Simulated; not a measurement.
The numbers below are computed, except where a source is named.
Numerical settings for neutral plutonium, [Rn] 5f6 7s2. Code: a radial shooting solver on a logarithmic mesh with Libxc functionals. Model: scalar-relativistic Kohn-Sham, PBE, spin-polarised, spherical densities, point nucleus; open shells are filled with parallel spins first (spin-orbit coupling, left out, can overturn this in heavy ions). The defaults (mesh step 0.008 in ln r, mesh end at 40 bohr or more with all orbitals vanishing there, Anderson mixing 0.5 over 9 steps, residual threshold near 1e-9 with the energy settled to 1e-9 hartree or 1e-11 of itself, here a cap of 91 iterations) give E = -29571.219 hartree and 5f at -2.940 eV in 15 iterations. Run on one thread of a shared host, so times are rough (Arm Neoverse N1): 0.5 s of CPU time, 0.5 s wall, 15 iterations on 2728 mesh points. Changes against that run (0 stands for a change within the tolerance of the run):

setting                     iterations  converged  E (mhartree)  e(5f) (meV)  CPU (s)
mesh step in ln r 0.12               4         no      diverged            -     0.02
mesh step in ln r 0.08               3         no      diverged            -     0.12
mesh step in ln r 0.012             15        yes             0            0     0.35
residual threshold 1e-05            10        yes             0       -0.407     0.39
residual threshold 0.01             10        yes             0       -0.407     0.39
mixing 0.05                         55        yes             0            0      1.7
linear mixing, mixing 0.8           91         no     +1.03e+04    -1.09e+05      4.7
linear mixing, mixing 0.05          91         no         -14.8        -6.75      2.7
mixing history 3                    18        yes             0            0     0.56
iteration cap 8                      8         no             0        +8.18      0.3

No run marked as converged misses the energy by more than 1 mhartree. A mesh that ends early acts as a hard wall.
